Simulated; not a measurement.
Polarisabilities and homonuclear dispersion coefficients (atomic units). Calculated with a radial shooting solver on a logarithmic mesh with Libxc functionals: scalar-relativistic Kohn-Sham, PBE, spin-polarised, spherical densities, finite nucleus; open shells are filled with parallel spins first (spin-orbit coupling, left out, can overturn this in heavy ions); Fermi nuclear charge, rms radius of each element as measured or else 0.836 A^(1/3) + 0.57 fm. Response by self-consistent Sternheimer equations with the Hartree and adiabatic LDA kernel, the relativistic mass of each level held fixed and spin-orbit coupling left out. For heavy and open-shell atoms this level of theory can miss by tens of per cent. "Uncoupled" leaves out the induced potential. Quadrupole and octupole values are given only where no p, d or f shell is open.

species,configuration,alpha1 (bohr^3),"alpha1, uncoupled",alpha2 (bohr^5),alpha3 (bohr^7),C6,C8,recommended alpha1
Ir+,[Xe] 4f14 5d7 6s1,24.15,42.74,-,-,196.9,-,-
Bi+,[Hg] 6p2,27.86,43.51,-,-,257.1,-,-
Ca,[Ar] 4s2,152.4,284.9,3381,78170,2066,234200,160.8 +/- 4
Er+,[Xe] 4f12 6s1,62.16,95.56,-,-,494.1,-,-
Sb,[Kr] 4d10 5s2 5p3,47.91,72.77,-,-,525.0,-,43 +/- 2
U,[Rn] 5f3 6d1 7s2,152.7,307.1,-,-,-,-,129 +/- 17
S,[Ne] 3s2 3p4,21.26,31.75,-,-,145.7,-,19.4 +/- 0.1
Sc+,[Ar] 3d1 4s1,54.91,73.19,-,-,364.3,-,-

Recommended values: Schwerdtfeger and Nagle, table of static dipole polarisabilities (2023 update), measured or computed.

Timing: 8 timed runs behind this took 0.48 to 4.2 s of wall time each (median 1.4 s), on one thread (processor not recorded).
